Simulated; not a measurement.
Geometry (Å), basis def2-TZVPD:
```xyz
3

Zn     0.00000     0.00000     0.00000
F      0.00000     0.00000    -1.77903
F      0.00000     0.00000     1.77903
```

Output of a run of the program:

```
WARN dft: RAYON_NUM_THREADS=1 ignored (pool sized by the plan → 1); use --threads N
Functional definition: PBE0
integrals: 0.05 GiB planned
931 factors; their error is unknown
mean field: 0.63 GiB planned
mean field evaluation 1: about -53799.7847 eV, gradient 1.1e2 eV
mean field evaluation 2: about -53577.2564 eV, gradient 2.8e2 eV
mean field evaluation 4: about -53829.4698 eV, gradient 3.3e1 eV
mean field evaluation 8: about -53832.3733 eV, gradient 3.3e-1 eV
mean field evaluation 16: about -53832.4840 eV, gradient 6.5e-5 eV
mean field evaluation 32: about -53831.2704 eV, gradient 1.3e0 eV
mean field -53832.48396283 eV, -1978.3072966659 hartree, gradient 1.6e-5 eV, S^2 0.761201; 5 other end points of the search recorded, 0 dependent functions left out
the calculation of the forces begins
reference -53832.48401346 eV, -1978.3072985266 hartree; 24, 23 occupied and 107, 108 virtual orbitals, 931 factors
Total energy: -53832.48401346 eV, -1978.3072985266 hartree
Atom 0 at     0.000000     0.000000     0.000000 Å, force    -0.000000     0.000000    -0.000000 eV/Å
Atom 1 at    -0.000000    -0.000000    -1.779025 Å, force     0.000000    -0.000000     0.189200 eV/Å
Atom 2 at     0.000000     0.000000     1.779025 Å, force     0.000000     0.000000    -0.189200 eV/Å
Dipole moment:    -0.000000    -0.000000     0.000000 e Å
```

Write an input that produces this run.

This is not unique; one that fits is 
Input:
```yaml
crystal:
  periodic: [false, false, false]
  atoms:
    - {symbol: Zn, position_ang: [0.00000000, 0.00000000, 0.00000000]}
    - {symbol: F, position_ang: [-0.00000000, -0.00000000, -1.77902517]}
    - {symbol: F, position_ang: [0.00000000, 0.00000000, 1.77902517]}
basis:
  gaussian:
    orbitals: def2-TZVPD
hamiltonian:
  xc: {name: PBE0}
total_charge: 1
magnetization: {spin_polarized: true, initial_magnetization: 1}
output: {forces: true}
```
